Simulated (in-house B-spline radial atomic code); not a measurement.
The outermost shell (largest non-relativistic mean radius) with and without relativity; Dirac values are averaged over j. Computed with a B-spline radial code for spherical atoms: non-relativistic Hartree-Fock and Dirac-Hartree-Fock, averages of the configuration (point nuclei without relativity, finite nuclei with it).

For ions that NIST doesn't list, the configuration is carried over from the isoelectronic series.

```tsv
ion	configuration	outermost shell	radius non-relativistic (bohr)	radius Dirac (bohr)	radius change (%)	level non-relativistic (eV)	level Dirac (eV)	spin-orbit splitting (eV)
Si2+	[Ne] 3s2	3s	1.9863	1.982	-0.21323	-32.163	-32.23	-
S2+	[Ne] 3s2 3p2	?	?	?	?	?	?	?
Ar2+	[Ne] 3s2 3p4	3p	1.4753	1.4741	-0.076256	-42.179	-42.176	0.23041
Ge2+	[Ar] 3d10 4s2	4s	2.0287	1.9996	-1.4349	-31.963	-32.457	-
Yb2+	[Xe] 4f14	?	?	?	?	?	?	?
Tl2+	[Xe] 4f14 5d10 6s1	6s	2.638	2.3402	-11.289	-24.633	-28.415	-
Bi2+	[Xe] 4f14 5d10 6s2 6p1	6p	2.7399	2.6428	-3.5461	-22.757	-23.291	2.6119
At2+	[Xe] 4f14 5d10 6s2 6p3	6p	2.4455	2.3609	-3.4597	-26.802	-27.466	3.9399
Rf2+	[Rn] 5f14 7s2	7s	3.4417	2.9284	-14.913	-18.883	-22.363	-
Sg2+	[Rn] 5f14 6d3 7s1	?	?	?	?	?	?	?
Lv2+	[Rn] 5f14 6d10 7s2 7p2	7p	2.8541	2.638	-7.5712	-22.730	-24.582	9.0447
```

(1) Fill in the row of S2+.

(2) Fill in the row of Yb2+.

(3) Fill in the row of Sg2+.

Results:

(1) outermost shell: 3p; radius non-relativistic (bohr): 1.7773; radius Dirac (bohr): 1.7765; radius change (%): -0.04224; level non-relativistic (eV): -33.740; level Dirac (eV): -33.732; spin-orbit splitting (eV): 0.1121.

(2) outermost shell: 5p; radius non-relativistic (bohr): 1.516; radius Dirac (bohr): 1.4554; radius change (%): -3.9927; level non-relativistic (eV): -46.148; level Dirac (eV): -48.524; spin-orbit splitting (eV): 6.4707.

(3) outermost shell: 7s; radius non-relativistic (bohr): 3.3598; radius Dirac (bohr): 2.7435; radius change (%): -18.341; level non-relativistic (eV): -19.252; level Dirac (eV): -24.379.

Run times: 22 timed runs behind this needed 0.03 to 2.2 s of wall time each (median 0.51 s), on one thread (processor not recorded).
